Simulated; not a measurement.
Reactions of `BCS[SiH](F)Cl`.

Gas-phase electronic energies from the program, PBE0-D4/def2-TZVP geometries. CBS: MP2 limit from def2 TZ/QZ plus the TZ coupled-cluster correction, frozen cores. This one scheme is used for every species. DFT in def2-TZVPP. For Ge, Se outer-core shells are correlated without core-valence functions, which leaves a few kJ/mol of doubt a bond. Scalar relativity is left out up to krypton. One conformer a species, not always the lowest. Close contacts that the SMILES don't draw, and that count in the energies: S···B 2.11 Å in `BCS[SiH](F)Cl`; S···B 2.14 Å in `BCSBO`.

```
                                                                               reaction  CCSD/CBS(def2) (kJ/mol)  r2SCAN-D4 (kJ/mol)  B2PLYP (kJ/mol)  CCSD(T)/CBS(def2) (kJ/mol)
                               `BCS[SiH](F)Cl` + `CC[SeH]` → `B[Se]CC` + `CS[SiH](F)Cl`                      -80                 -71              -80                         -76
                         `BCS[SiH](F)Cl` + `[SH][GeH3]` → `F[SiH](Cl)[S][GeH3]` + `BCS`                       12                  28               17                          20
                                      `BCS[SiH](F)Cl` + `NBO` → `N[SiH](F)Cl` + `BCSBO`                       28                  30               28                          29
                       `BCS[SiH](F)Cl` + `[NH2][GeH3]` → `F[SiH](Cl)[NH][GeH3]` + `BCS`                       -8                  16               -4                           4
              `BCS[SiH](F)Cl` + `N[SiH]([SiH3])S` → `BN[SiH]([SiH3])S` + `CS[SiH](F)Cl`                     -124                -112             -126                        -119
                      `BCS[SiH](F)Cl` + `FC1N[SiH2]1` → `BN1[SiH2]C1F` + `CS[SiH](F)Cl`                     -114                -101             -117                        -106
                      `BCS[SiH](F)Cl` + `C=CCC[SiH3]` → `C=CC[SiH](F)Cl` + `BCSC[SiH3]`                       70                  85               71                          78
                                       `BCS[SiH](F)Cl` + CH₃SH → `CS[SiH](F)Cl` + `BCS`                       19                  32               21                          27
                                             `BCS[SiH](F)Cl` + H₂ → `F[SiH2]Cl` + `BCS`                       60                  88               60                          75
`BCS[SiH](F)Cl` + `[SiH3][SiH2]N[SiH2]Cl` → `BN([SiH2][SiH3])[SiH2]Cl` + `CS[SiH](F)Cl`                     -103                 -88             -103                         -97
```

Largest T1 diagnostic: 0.014, for `BN1[SiH2]C1F`.

Wall-clock times of runs on species here (2 to 15 atoms): PBE0-D4/def2-TZVPP single point (24 runs), 0.05 to 13 s each on 2 to 4 threads, plus one NVIDIA H100 GPU for 2 of the runs; r2SCAN-D4/def2-TZVPP single point (24 runs), 0.2 to 8.5 s each on 2 to 4 threads, plus one NVIDIA H100 GPU for 2 of the runs; PBE0-D4/def2-TZVP relaxation (24 runs), 0.15 s to 1.9 min each on 2 to 4 threads, plus one NVIDIA H100 GPU for 2 of the runs; CCSD(T)/def2-TZVPP single point (24 runs), 0.1 s to 14 min each on 2 to 4 threads, plus one NVIDIA H100 GPU for 2 of the runs; PBE0-D4/def2-TZVP vibrational analysis (15 runs), 0.15 s to 6.3 min each on 2 to 4 threads. They ran on various AMD EPYC, Arm Neoverse and Intel Xeon processors (where recorded). Some hosts and some GPUs were shared, and the program was a development build.
